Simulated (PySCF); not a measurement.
Job file and geometry (Å, from GFN2-xTB) of a spin–spin coupling run on `CC#CC#CC(=O)[O-]`, [C₆H₃O₂]-, B3LYP/pcJ-1 indirect spin-spin coupling, non-relativistic, gas phase (PySCF); density fitting, a coarse starting grid and PySCF grid level 2 are the driver's defaults:

```
$ OMP_NUM_THREADS=1 python probes_run.py task.json out

{"job": {"kind": "j", "xc": "B3LYP", "basis": "pcJ-1"}, "charge": -1, "multiplicity": 1}
C     -2.195188     2.095124     0.391190
C     -1.147879     1.099465     0.279940
C     -0.276743     0.267550     0.187006
C      0.704259    -0.669643     0.085850
C      1.577749    -1.507344    -0.005342
C      2.672248    -2.550628    -0.121125
O      3.804565    -2.084173    -0.296749
O      2.277412    -3.718877    -0.024035
H     -3.177168     1.615843     0.409080
H     -2.073920     2.672875     1.310738
H     -2.159911     2.782479    -0.457586
```

Question: What does the program print?

Answer: 
```
coarse grid: 10552 points
cycle   1  E = -380.5011316300  dE =  1.372e+00  |g| = 1.185e+00  |ddm| = 3.696e+00
cycle   2  E = -376.4070661769  dE =  4.094e+00  |g| = 3.326e+00  |ddm| = 1.834e+01
cycle   3  E = -380.5084162498  dE = -4.101e+00  |g| = 8.496e-01  |ddm| = 1.825e+01
cycle   4  E = -380.7322923526  dE = -2.239e-01  |g| = 3.999e-01  |ddm| = 9.353e-01
cycle   5  E = -380.7522558553  dE = -1.996e-02  |g| = 2.478e-01  |ddm| = 5.732e-01
cycle   6  E = -380.7692346817  dE = -1.698e-02  |g| = 5.682e-02  |ddm| = 2.460e-01
cycle   7  E = -380.7700322510  dE = -7.976e-04  |g| = 2.479e-02  |ddm| = 6.138e-02
cycle   8  E = -380.7701696412  dE = -1.374e-04  |g| = 7.356e-03  |ddm| = 2.029e-02
cycle   9  E = -380.7701812095  dE = -1.157e-05  |g| = 2.373e-03  |ddm| = 6.591e-03
cycle  10  E = -380.7701824898  dE = -1.280e-06  |g| = 3.864e-04  |ddm| = 1.923e-03
final grid: 105784 points
cycle  11  E = -380.8571411135  dE = -1.584e-04  |g| = 5.845e-03  |ddm| = 2.375e-02
cycle  12  E = -380.8571341632  dE =  6.950e-06  |g| = 7.755e-03  |ddm| = 1.069e-02
cycle  13  E = -380.8571458166  dE = -1.165e-05  |g| = 2.026e-03  |ddm| = 8.148e-03
cycle  14  E = -380.8571464001  dE = -5.835e-07  |g| = 1.130e-03  |ddm| = 2.240e-03
cycle  15  E = -380.8571466449  dE = -2.449e-07  |g| = 4.134e-04  |ddm| = 1.126e-03
cycle  16  E = -380.8571466788  dE = -3.386e-08  |g| = 3.178e-05  |ddm| = 3.344e-04
cycle  17  E = -380.8571466790  dE = -1.663e-10  |g| = 1.649e-05  |ddm| = 3.596e-05
converged SCF energy = -380.8571466790

Indirect spin-spin couplings (Hz)
  i      j    bonds     total        FC       PSO       DSO        SD
  0 C    1 C    1     79.697    81.194    -1.665     0.168         -
  0 C    2 C    2     15.111    15.412    -0.165    -0.136         -
  0 C    3 C    3      2.987     3.022     0.030    -0.064         -
  0 C    4 C    4     -0.936    -1.204     0.318    -0.050         -
  0 C    5 C    5      0.393     0.393     0.020    -0.020         -
  0 C    8 H    1    135.080   133.295     1.227     0.558         -
  0 C    9 H    1    134.841   133.048     1.235     0.558         -
  0 C   10 H    1    134.951   133.161     1.233     0.558         -
  1 C    2 C    1    215.059   207.980     6.919     0.161         -
  1 C    3 C    2     21.085    23.222    -2.008    -0.129         -
  1 C    4 C    3     14.016     5.039     9.071    -0.094         -
  1 C    5 C    4     -0.683    -0.834     0.183    -0.032         -
  1 C    6 O    5     -0.683    -0.145    -0.558     0.021         -
  1 C    7 O    5     -0.677    -0.140    -0.558     0.021         -
  1 C    8 H    2    -12.225   -12.065     0.050    -0.209         -
  1 C    9 H    2    -12.295   -12.155     0.066    -0.207         -
  1 C   10 H    2    -12.260   -12.114     0.063    -0.208         -
  2 C    3 C    1    166.003   168.506    -2.727     0.225         -
  2 C    4 C    2     15.965    16.926    -0.838    -0.123         -
  2 C    5 C    3      2.257     2.234     0.052    -0.029         -
  2 C    6 O    4      0.280     0.167     0.091     0.022         -
  2 C    7 O    4      0.274     0.160     0.092     0.022         -
  2 C    8 H    3      5.059     4.786     0.668    -0.395         -
  2 C    9 H    3      5.219     4.943     0.673    -0.396         -
  2 C   10 H    3      5.162     4.885     0.673    -0.396         -
  3 C    4 C    1    174.220   168.742     5.312     0.166         -
  3 C    5 C    2     11.793    11.538     0.308    -0.053         -
  3 C    6 O    3     -3.599    -1.219    -2.420     0.040         -
  3 C    7 O    3     -3.631    -1.231    -2.441     0.041         -
  3 C    8 H    4     -4.046    -3.997     0.151    -0.200         -
  3 C    9 H    4     -4.193    -4.141     0.148    -0.200         -
  3 C   10 H    4     -4.156    -4.105     0.149    -0.201         -
  4 C    5 C    1     79.413    80.749    -1.669     0.332         -
  4 C    6 O    2    -15.865   -14.007    -1.869     0.011         -
  4 C    7 O    2    -15.867   -14.017    -1.862     0.011         -
  4 C    8 H    5      2.590     2.371     0.382    -0.164         -
  4 C    9 H    5      2.898     2.678     0.384    -0.164         -
  4 C   10 H    5      2.814     2.594     0.384    -0.164         -
  5 C    6 O    1     26.323    15.686    10.755    -0.119         -
  5 C    7 O    1     26.285    15.648    10.756    -0.119         -
  5 C    8 H    6     -0.762    -0.753     0.063    -0.073         -
  5 C    9 H    6     -0.826    -0.817     0.063    -0.072         -
  5 C   10 H    6     -0.809    -0.800     0.063    -0.073         -
  6 O    8 H    7     -0.232    -0.182    -0.111     0.061         -
  7 O    8 H    7     -0.151    -0.168    -0.023     0.041         -
  8 H    9 H    2    -16.459   -16.528     2.955    -2.886         -
  8 H   10 H    2    -16.309   -16.377     2.954    -2.885         -
  9 H   10 H    2    -16.859   -16.930     2.956    -2.885         -
```

Size and cost of the density-fitted run: 246 basis functions, 85 s wall time on 1 thread of an Intel Xeon, shared host; peak memory 0.9 GiB.
